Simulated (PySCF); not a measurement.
# AcC from Hartree–Fock to correlated methods

State: quartet, about 0.1 electrons in the 5f shell (Mulliken). Set-up: Ac ANO-RCC-VDZP, C ANO-RCC-VDZP; spin-free X2C with a Gaussian nucleus (PySCF 2.14). De refers to Ac (6d1 7s2) + C in their high-spin ground configurations, without counterpoise correction. The functionals are run spin-unrestricted. A positive dipole means Ac(−)C(+). Levels whose curve was spin-contaminated or gave no clean fit are not listed.

```tsv
Level	Re (Å)	ωe (cm⁻¹)	De (eV)	μ (D)	CPU s a point (SCF and correlation, without the integrals)
ROHF	2.240	656	n/a	-6.43	1.2
ROHF-MP2	2.215	642	n/a	n/a	2.2
ROHF-SCS-MP2	2.224	632	n/a	n/a	n/a
PBE	2.228	620	3.77	-4.98	4.8
PBEsol	2.215	632	4.04	-4.92	3.1
r²SCAN	2.224	630	3.50	-5.18	6.3
r²SCANh	2.219	636	3.40	-5.34	7.6
PBE0	2.210	648	3.46	-5.46	10
CAM-B3LYP	2.213	650	3.12	-5.87	74
```

The bond length runs from 2.210 Å (PBE0) to 2.240 Å (ROHF). De spans 3.12 eV (CAM-B3LYP, range-separated hybrid) to 4.04 eV (PBEsol, GGA).

Correlated steps freeze 35 core orbitals. Spin–orbit coupling is left out, which matters for elements this heavy, above all for dissociation energies. With d or f electrons several states lie close, and the lowest PBE0 determinant need not be the measured ground state.

The whole job (state search and all levels along the bond) took about 22 min on 2 threads of Arm Neoverse V2 (shared host), peak memory 2.6 GiB.
